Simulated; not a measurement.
A set of 12 reactions (redistribution), with CCSD(T)/CBS values in kJ/mol:

```csv
reaction,ΔE
`[O]=[Ta]([OH])([F])[Cl]` + `[O]=[W](=[O])([OH])[F]` → `[O]=[Ta]([OH])([OH])[F]` + `[O]=[W](=[O])([F])[Cl]`,-15.8
`CB(C)[SiH2]Cl` + `SS[SiH2]Cl` → `Cl[SiH2]S[SiH2]Cl` + `CB(C)S`,-217.3
`[F][AlH2]` + `[SiH3]N[SiH2]Br` → `[AlH2][NH][SiH2]Br` + `F[SiH3]`,7.5
`C[CH2][Mg][Br]` + `NB(O)O[SiH3]` → `C[CH2][Mg][OH]` + `NB(Br)O[SiH3]`,117.7
`F[SiH2][InH2]` + `C#CO[SiH3]` → `C#C[SiH2]F` + `[SiH3][O][InH2]`,-190.5
`C[SiH2][SiH]([AlH2])Cl` + `BC(O)[SiH3]` → `BC(O)[SiH2]C` + `[AlH2][SiH]([SiH3])Cl`,-6.3
`CS[SiH2][SeH]` + `PP` → `P[SiH2][SeH]` + `CSP`,31.7
`C[Se][AlH][F]` + `[CH3][GaH][CH]=O` → `[CH3][GaH][Se]C` + `O=[CH][AlH][F]`,-1.0
`O[SiH2][SeH]` + `CC([SiH3])=C=N` → `CC([SeH])=C=N` + `O[SiH2][SiH3]`,135.1
`N[SiH2][SbH2]` + `C=[N][Al]([NH2])[OH]` → `C=N[SiH2][SbH2]` + `[NH2][Al]([NH2])[OH]`,-24.4
`CO[Si]C` + `NB[SiH2][SiH3]` → `CO[SiH]` + `C[SiH]([SiH3])BN`,8.3
`[F][Y]([F])[Cl]` + `N[SiH](O)S` → `[OH][Y]([F])[F]` + `N[SiH](S)Cl`,54.5
```

Calculated with an electronic-structure code (gas phase, PBE0-D4/def2-TZVP geometries, no zero-point term in ΔE). CCSD(T)/CBS is the MP2 limit (def2-TZVPP, def2-QZVPP) plus CCSD(T) − MP2 in def2-TZVPP, frozen cores. This one scheme is used for every species. DFT in def2-TZVPP. def2 core potentials past Kr. For Br, Ga, In, Mg, Sb, Se, Ta, W, Y outer-core shells are correlated without core-valence functions, which leaves a few kJ/mol of doubt a bond. Scalar relativity is left out up to krypton. One conformer a species, not always the lowest.

Question: Give the mean, mean absolute and largest difference (level minus CCSD(T)/CBS, kJ/mol) for: r2SCAN-D4, PBE0-D4, ωB97M-V, B2PLYP, PBE, r2SCAN, PBE0, HF/def2-TZVPP, CCSD(T)/def2-TZVPP, HF/def2-QZVPP, MP2/def2-QZVPP, SCS-MP2/def2-QZVPP, MP2/CBS(def2), CCSD/CBS(def2). (An estimate is asked.)

Answer: The calculation gave: 
```csv
level,mean,mean absolute,largest
r2SCAN-D4,3.1,4.0,20.2
PBE0-D4,4.3,6.5,39.5
ωB97M-V,3.0,3.3,19.5
B2PLYP,1.4,2.5,10.6
PBE,3.8,8.6,43.7
r2SCAN,3.3,4.4,20.3
PBE0,5.1,7.4,40.1
HF/def2-TZVPP,7.5,9.6,41.0
CCSD(T)/def2-TZVPP,0.0,2.4,-7.2
HF/def2-QZVPP,7.5,9.6,40.3
MP2/def2-QZVPP,-2.7,4.1,-14.2
SCS-MP2/def2-QZVPP,-1.8,2.6,-8.9
MP2/CBS(def2),-2.7,4.7,-13.2
CCSD/CBS(def2),1.2,1.4,4.2
```

The largest T1 diagnostic in the set is 0.023, for `[O]=[W](=[O])([OH])[F]` (customary mark 0.02).

CCSD(T)/CBS is a level of theory with its own doubt, and the functionals carry their triple-zeta basis error, so these figures describe this set and don't rank the functionals.

Wall-clock times of runs on species here (4 to 15 atoms): PBE0-D4/def2-TZVPP single point (48 runs), 0.3 to 11 s each on 2 to 4 threads; B97M-V/def2-TZVPP single point (38 runs), 0.9 to 21 s each on 2 to 4 threads; wB97M-V/def2-TZVPP single point (48 runs), 1.1 to 33 s each on 2 to 4 threads; MP2/def2-QZVPP single point (42 runs), 3.1 to 61 s each on 2 to 4 threads, plus one NVIDIA H100 GPU for one of the runs; PBE0-D4/def2-TZVP relaxation (48 runs), 1.4 s to 4.2 min each on 2 to 4 threads, plus one NVIDIA H100 GPU for one of the runs; PBE0-D4/def2-TZVP vibrational analysis (38 runs), 3 s to 4.4 min each on 2 to 4 threads. They ran on various AMD EPYC, Arm Neoverse and Intel Xeon processors (where recorded). Some hosts and some GPUs were shared with other jobs. The program was a development build.
